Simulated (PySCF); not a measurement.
An unknown gives this computed stick spectrum. Computed with PySCF, TDDFT CAM-B3LYP/def2-SVPD, vertical, gas phase, core orbitals frozen in the response. Geometries: GFN2-xTB, one conformer each.

| state | ν̃ (cm⁻¹) | f | main configurations (H = HOMO, L = LUMO) |
| --- | --- | --- | --- |
| S1 | 46780 | 0.0017 | H-1→L (69%), H-1→L+3 (16%) |
| S2 | 51800 | 0.565 | H→L (97%) |
| S3 | 57570 | 0.0060 | H→L+1 (64%), H-2→L (14%) |
| S4 | 57620 | 0.0008 | H-2→L (42%), H→L+1 (22%), H-1→L+3 (12%) |
| S5 | 61100 | 0.094 | H→L+3 (96%) |
| S6 | 61870 | 0.0010 | H→L+2 (68%), H→L+4 (25%) |
| S7 | 62910 | 0.0001 | H-3→L (68%), H-3→L+3 (18%) |
| S8 | 64870 | 0.024 | H→L+4 (40%), H→L+5 (26%), H→L+2 (18%) |

Triplets computed (Tamm–Dancoff): 4.22, 5.27, 5.85 eV.

Orbital energies (eV): HOMO-3 -10.91, HOMO-2 -10.65, HOMO-1 -9.85, HOMO -8.67, LUMO 0.51, LUMO+1 1.35, LUMO+2 1.73.

Question: Which structure fits?
A. `O=c1cccco1`
B. `COC1=COC=C1`
C. `O=COC=C1CC1`

Answer: C. Its S1 lies at 5.80 eV; the nearest of the others has S1 at 6.06 eV. S1 is HOMO-1→LUMO (69%), HOMO-1→LUMO+3 (16%). Löwdin shares by element: HOMO carbon 60% or more, oxygen 22% (atoms not listed hold the other 18%); LUMO carbon 53% or more, oxygen 17% or more (atoms not listed hold the other 31%). At the same level the other candidates give, for their lowest levels:
- `COc1ccoc1`: 6.06 eV (f 0.111); 6.22 eV (f 0.011); 6.68 eV (f 0.007); 6.87 eV (f 0.056); 6.90 eV (f 0.017); T1 4.04 eV; HOMO -7.65, LUMO 1.35 eV
- `O=c1cccco1`: 4.61 eV (f 0.137); 5.04 eV (f 0.000); 6.35 eV (f 0.136); 6.53 eV (f 0.001); 6.58 eV (f 0.003); T1 2.90 eV; HOMO -8.35, LUMO -0.83 eV

The values belong to the conformer `[O:1]=[CH:2][O:3][CH:4]=[C:5]1[CH2:6][CH2:7]1`: O1–C2–O3–C4 0°, C2–O3–C4–C5 180°.

Timing: 3 timed runs behind this (TDDFT CAM-B3LYP/def2-SVPD; inputs of 11 to 13 atoms) took 24 to 60 s of wall time each, on one thread of Arm Neoverse N1 (where recorded). Some hosts were shared, so the times are rough.
